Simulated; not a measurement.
Problem. Coulomb parameter of the 5d shell of neutral iridium in the model configuration [Xe] 4f14 5d6 6s2 6p1, as a second difference U = [E(n + 0.5) + E(n - 0.5) - 2 E(n)] / (0.5)^2 with all orbitals relaxed. "Bare": the charge of the atom changes with n. "Screened": the 6p shell takes up the change at fixed total charge, which measures U(5d,5d) + U(6p,6p) - 2 U(5d,6p). Calculated with a radial shooting solver on a logarithmic mesh with Libxc functionals: scalar-relativistic Kohn-Sham, LDA (Slater exchange, Perdew-Wang correlation), spin-unpolarised, spherical densities, finite nucleus; Fermi nuclear charge, rms radius 5.4032 fm. Estimate both.

Solution. U(bare) = 9.412 eV, U(screened by 6p) = 2.495 eV, against the Slater integral F0(5d,5d) = 15.093 eV with frozen orbitals. The step up makes a negative ion, whose loosely bound charge lowers the bare value.

Time and hardware: 5 timed runs behind this needed 0.19 to 0.22 s of wall time each (median 0.2 s), on one thread (processor not recorded).
